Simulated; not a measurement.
`C#[C][Zr]([C]#C)([C]#C)[C]#C`, 13 atoms. The species carries charge 0 and has multiplicity 1. Correlated methods include outer-core shells of Zr, which these sets cover unevenly. Zr takes the def2 core potential. Hardware: A = 2 threads of an AMD EPYC 7R13 on a shared host and a share of an NVIDIA H100 80 GB; B = 2 threads of an AMD EPYC 7R13 on a shared host. Correlated methods freeze the cores. Open-shell runs search over several starts.

Give the basis size and wall time and peak host memory of each of these runs. RKS HSE06 (plane-wave form)-D4/def2-TZVPP energy [A]; UKS ωB97X-V/def2-TZVPP energy of the cation [A]; UHF-CCSD(T)/def2-TZVPP energy of the cation [A]; RHF-CCSD(T)/def2-TZVPP energy [A]; UKS B2PLYP (frozen core)/def2-TZVPP energy of the cation [A]; RKS ωB97M-V/def2-SVP energy [B]; UHF-MP2/def2-QZVPP energy of the cation [A]; direct RPA on PBE orbitals/def2-TZVPP energy [A]; UKS ωB97M-V/def2-TZVPP energy of the cation [A]; RKS PBE0-D4/def2-QZVPP energy [A]; UKS r2SCAN-D4/def2-TZVPP energy of the cation [A]; RKS B2PLYP (frozen core)/def2-TZVPP energy [A]. (Best estimate.)

The calculation gave: Other jobs shared the machine, so times are rough.

```csv
level,job,functions,wall time,peak host memory (GiB)
RKS HSE06 (plane-wave form)-D4/def2-TZVPP,energy [A],360,4.4 s,0.93
RKS B2PLYP (frozen core)/def2-TZVPP,energy [A],360,6 s,1.6
direct RPA on PBE orbitals/def2-TZVPP,energy [A],360,6.5 s,1.6
RKS PBE0-D4/def2-QZVPP,energy [A],657,7 s,1.2
RKS ωB97M-V/def2-SVP,energy [B],163,13 s,0.73
UKS B2PLYP (frozen core)/def2-TZVPP,energy of the cation [A],360,28 s,1.7
RHF-CCSD(T)/def2-TZVPP,energy [A],360,36 s,0.89
UKS r2SCAN-D4/def2-TZVPP,energy of the cation [A],360,41 s,1.2
UKS ωB97X-V/def2-TZVPP,energy of the cation [A],360,77 s,1.2
UKS ωB97M-V/def2-TZVPP,energy of the cation [A],360,84 s,1.4
UHF-MP2/def2-QZVPP,energy of the cation [A],657,3.6 min,1.4
UHF-CCSD(T)/def2-TZVPP,energy of the cation [A],360,4.5 min,1.6
```
